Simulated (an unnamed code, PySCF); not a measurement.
CH₅InS₂. Atoms are numbered in the order given.

```xyz
9

In     0.2687    -0.0679    -0.0125
C      2.3696    -0.6101    -0.0608
H      2.4836    -1.6470     0.2865
H      2.9335     0.0587     0.6050
H      2.7490    -0.5190    -1.0876
S     -1.1130    -0.0044     1.9905
H     -0.1046    -0.3872     2.8094
S     -0.9694     0.5502    -2.0091
H     -2.1271     0.7512    -1.3370
```
Charge 0, spin multiplicity 1.

Geometry: B3LYP-D3(BJ)/def2-SVP. The structure was generated by enumeration; whether it is a known compound was not checked. The def2 effective core potentials stand for the cores of In; spin–orbit coupling is left out. Other conformers were not sampled.

Vertical ionisation energy (IE) and electron affinity (EA) in eV. Rows of orbital energies are one-electron estimates. Where ΔSCF, EOM or ADC give a negative EA the extra electron is unbound and the value depends on the basis.

```json
[
 {"level": "−ε(HOMO), −ε(LUMO), PBE0/def2-TZVP (PySCF)", "IE": "7.20", "EA": "1.20"},
 {"level": "−ε(HOMO), −ε(LUMO), PBE/def2-TZVP (PySCF)", "IE": "6.01", "EA": "2.04"},
 {"level": "ΔSCF, PBE0/def2-SVPD (unnamed code), final states of multiplicity 2 and 2", "IE": "9.10", "EA": "0.09"},
 {"level": "ΔSCF, PBE/def2-SVPD (unnamed code), final states of multiplicity 2 and 2", "IE": "8.77", "EA": "0.24"}
]
```

Q: What vertical singlet–triplet gap does ΔSCF give with PBE0/def2-SVPD (unnamed code) and with PBE/def2-SVPD (unnamed code)? (Estimate from the structure and the level; the computed values follow.)

A: 4.46 and 4.02 eV (triplet above singlet where positive).
